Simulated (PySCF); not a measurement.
H₃BeFGe (SMILES [F][Be][GeH3]), singlet, geometry from GFN2-xTB (such geometries of metal compounds can be far from the true shape).

Input for PySCF:
```python
from pyscf import gto, scf, mcscf
import numpy

mol = gto.Mole()
mol.atom = '''
    Be   -0.34748178    0.97056370   -0.87185595
    F    -0.64988872    1.96455296   -1.76282013
    Ge    0.19013974   -0.57177422    0.51309672
    H     1.04823141   -1.69910697    0.02173284
    H     0.98657756   -0.19092631    1.72523557
    H    -0.88035517   -1.37642320    1.18674160
'''
mol.basis = '6-31g*'
mol.verbose = 4
mol.build()

mf = scf.RHF(mol)
mf.kernel()
mc = mcscf.CASSCF(mf, 4, 6)
mc.fix_spin_(ss=0.0)
mc = mc.newton()
mc.kernel()
occ = numpy.linalg.eigvalsh(mc.fcisolver.make_rdm1(mc.ci, mc.ncas, mc.nelecas))[::-1]
ss = mc.fcisolver.spin_square(mc.ci, mc.ncas, mc.nelecas)[0]
print('natural occupations', occ.round(4), ' <S^2>', round(ss, 4))
```

Question: What does this run give for the total energy, SCF-reference Mulliken (on the basis functions themselves) charges in atom order, SCF-reference HOMO-LUMO gap, natural occupations of the active orbitals?

Answer: 
```
Quantity                                                                                                                               Result
--------------------------------------------------------------------------------  -----------------------------------------------------------
total energy                                                                                                                  -2190.977736 Ha
SCF-reference Mulliken (on the basis functions themselves) charges in atom order  Be1 0.59, F2 -0.42, Ge3 -0.13, H4 -0.01, H5 -0.01, H6 -0.01
SCF-reference HOMO-LUMO gap                                                                                                          13.81 eV
natural occupations of the active orbitals                                                                             2.00, 2.00, 1.98, 0.02
```
